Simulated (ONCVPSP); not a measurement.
# PBE ONCV dataset for bismuth (Bi), non-relativistic all-electron reference.

ONCVPSP 4.0.1 was run on this input:

```
# ATOM AND REFERENCE CONFIGURATION
# atsym  z   nc   nv     iexc    psfile
  Bi 83.00   13    2        4      upf
#
#   n    l    f
    1    0    2.00
    2    0    2.00
    2    1    6.00
    3    0    2.00
    3    1    6.00
    3    2   10.00
    4    0    2.00
    4    1    6.00
    4    2   10.00
    4    3   14.00
    5    0    2.00
    5    1    6.00
    5    2   10.00
    6    0    2.00
    6    1    2.00
#
# PSEUDOPOTENTIAL AND OPTIMIZATION
# lmax
    2
#
#   l,   rc,      ep,       ncon, nbas, qcut
    0    1.75    0.00    5    9    4.00
    1    2.65    0.00    4    9    2.70
    2    1.75    0.12    4    8    6.50
#
# LOCAL POTENTIAL
# lloc, lpopt,  rc(5),   dvloc0
    2    5    1.75    0.00
#
# VANDERBILT-KLEINMAN-BYLANDER PROJECTORs
# l, nproj, debl
    0    2    3.40
    1    2    0.40
    2    0    0.70
#
# MODEL CORE CHARGE
# icmod, fcfact, rcfact
    0    0.00    0.00
#
# LOG DERIVATIVE ANALYSIS
# epsh1, epsh2, depsh
   -2.00    5.00    0.02
#
# OUTPUT GRID
# rlmax, drl
    6.00    0.01
#
# TEST CONFIGURATIONS
# ncnf
    4
# nvcnf
#   n    l    f
    2
    6    0    2.00
    6    1    3.00
#
    2
    6    0    2.00
    6    1    1.00
#
    2
    6    0    2.00
    6    1    0.00
#
    2
    6    0    1.00
    6    1    3.00
#
```

Command:

```bash
oncvpspnr.x < Bi.dat > Bi.out
```

The program printed (shortened: citation, most of the input echo, consistency checks and plot data are left out):

```
ONCVPSP  (Optimized Norm-Conservinng Vanderbilt PSeudopotential)
scalar-relativistic version 4.0.1

#   n    l    f        energy (Ha)
    1    0    2.00    -2.9778250E+03
    2    0    2.00    -5.0350387E+02
    2    1    6.00    -4.8512395E+02
    3    0    2.00    -1.2096559E+02
    3    1    6.00    -1.1219527E+02
    3    2   10.00    -9.5825204E+01
    4    0    2.00    -2.7409878E+01
    4    1    6.00    -2.3538760E+01
    4    2   10.00    -1.6384108E+01
    4    3   14.00    -6.6640313E+00
    5    0    2.00    -4.9059435E+00
    5    1    6.00    -3.5859867E+00
    5    2   10.00    -1.4286893E+00
    6    0    2.00    -6.8455574E-01
    6    1    2.00    -4.2176840E-01

Reference configufation results
  iterations    25
  all-electron total energy (Ha)   -2.00989605D+04

Begin loop to  construct optimized pseudo wave functions
and semi-local pseudopoentials for all angular momenta

   Wellstate for l =  0  n =  8
     eigenvalue =   2.7154
     asymptotic potential =   3.2154
     half-point radius =  3.2891

Calculating optimized projector #   1

 for l=   0

    Fraction of norm inside rc  0.194789
    Optimizing pswf for qcut=   3.99 a_B^-1,  ecut=   7.97 Ha

optimize: ERROR ps0norm > uunorm, code will stop
```

oncvpspnr.x prints “scalar-relativistic version” in its banner although the run is non-relativistic.

The run stopped because the continuity conditions at rc already need more norm inside rc than the all-electron wave has, so norm conservation cannot be met.

The run took about 0.29 s on one core of a shared server CPU.
